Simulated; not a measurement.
Reactions of `F[Si](F)(Cl)[SiH](Cl)Cl`.

Program: an electronic-structure code. Geometries: PBE0-D4/def2-TZVP. ΔE: electronic, gas phase. CCSD(T)/CBS is the MP2 limit (def2-TZVPP, def2-QZVPP) plus CCSD(T) − MP2 in def2-TZVPP, frozen cores. This one scheme is used for every species. Functionals use def2-TZVPP. B3LYP here is the variant with VWN-RPA as its local correlation; programs differ in this. Elements past krypton have def2 core potentials. For Ge, I outer-core shells are correlated without core-valence functions, which leaves a few kJ/mol of doubt a bond. Scalar relativity is left out up to krypton. One conformer a species, not always the lowest.

| reaction | MP2/CBS(def2) (kJ/mol) | B3LYP-D4 (kJ/mol) | CCSD/CBS(def2) (kJ/mol) |
| --- | --- | --- | --- |
| `F[Si](F)(Cl)[SiH](Cl)Cl` + H₂S → `S[SiH](Cl)Cl` + `F[SiH](F)Cl` | -88 | -67 | -78 |
| `F[Si](F)(Cl)[SiH](Cl)Cl` + silanol → `[SiH3]O[SiH](Cl)Cl` + `F[SiH](F)Cl` | -154 | -141 | -153 |
| `F[Si](F)(Cl)[SiH](Cl)Cl` + `C[CH2][GeH3]` → `Cl[SiH](Cl)C[CH2][GeH3]` + `F[SiH](F)Cl` | -30 | -12 | -23 |
| `F[Si](F)(Cl)[SiH](Cl)Cl` + HI → `Cl[SiH](Cl)I` + `F[SiH](F)Cl` | -116 | -86 | -102 |
| `F[Si](F)(Cl)[SiH](Cl)Cl` + `OC(F)(F)F` → `FC(F)(F)O[SiH](Cl)Cl` + `F[SiH](F)Cl` | -115 | -101 | -113 |

(1) Give the CCSD(T)/CBS values in the same order. (Best estimate.)

Largest T1 diagnostic: 0.011, for `OC(F)(F)F`.

Answers

(1) The calculation gave: -78, -149, -24, -101, -110 kJ/mol.

Wall-clock times of runs on species here (2 to 14 atoms): PBE0-D4/def2-TZVPP single point (12 runs), 0.25 to 4.3 s each on 2 to 4 threads, plus one NVIDIA H100 GPU for 3 of the runs; PBE0-D4/def2-TZVP vibrational analysis (10 runs), 2.9 to 99 s each on 2 to 4 threads, plus one NVIDIA H100 GPU for one of the runs. They ran on AMD EPYC 7R13 or Arm Neoverse V2 (where recorded). Some hosts and some GPUs were shared with other jobs. The program was a development build.
